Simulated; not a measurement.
Program: an electronic-structure code.

Input file:

```yaml
crystal:
  periodic: [false, false, false]
  atoms:
    - { symbol: "N", position_ang: [-0.358769, 1.11866, 1.231486] }
    - { symbol: C, position_ang: [-0.121737, -0.347043, 0.814745] }
    - { symbol: F, position_ang: [0.852572, -0.900535, 1.670239] }
    - { symbol: Si, position_ang: [0.392067, -0.625432, -1.054684] }
    - { symbol: Cl, position_ang: [-0.796304, 0.700402, -2.2065] }
    - { symbol: H, position_ang: [0.46865, 1.663116, 0.817194] }
    - { symbol: H, position_ang: [-1.153426, 1.429871, 0.580436] }
    - { symbol: H, position_ang: [-1.117147, -0.853607, 0.982088] }
    - { symbol: H, position_ang: [1.785639, -0.258829, -1.288875] }
    - { symbol: H, position_ang: [0.131657, -1.977603, -1.543129] }
basis:
  gaussian: { orbitals: STO-3G }
hamiltonian:
  xc: pbe
md:
  timestep: 0.5
  n_steps: 25
  ensemble: nve
  temperature: 200.0
  initial_velocities: maxwell_boltzmann
  seed: 545248
  masses: [{ species: "N", mass: 0.0 }]
scf:
  lower_state_search: "off"
```

Command:

```bash
$ dft run input.yaml --threads 1 --pin off --max-ram 2048MiB --backend cpu --events-out ev --progress --plain --runs-dir out
```

**Question.** What does the program answer?

**Answer.** The input was rejected before any iteration.

```
Error: invalid value for `md.masses[].mass`: must be finite and > 0; got 0 u
```

Cost: the PBE/STO-3G dynamics run behind this (10 atoms in its input) lasted 0.07 s of wall time on one thread of Intel Xeon at 2.5 GHz (Skylake/Cascade Lake). The host was shared with other jobs. The program was a development build.
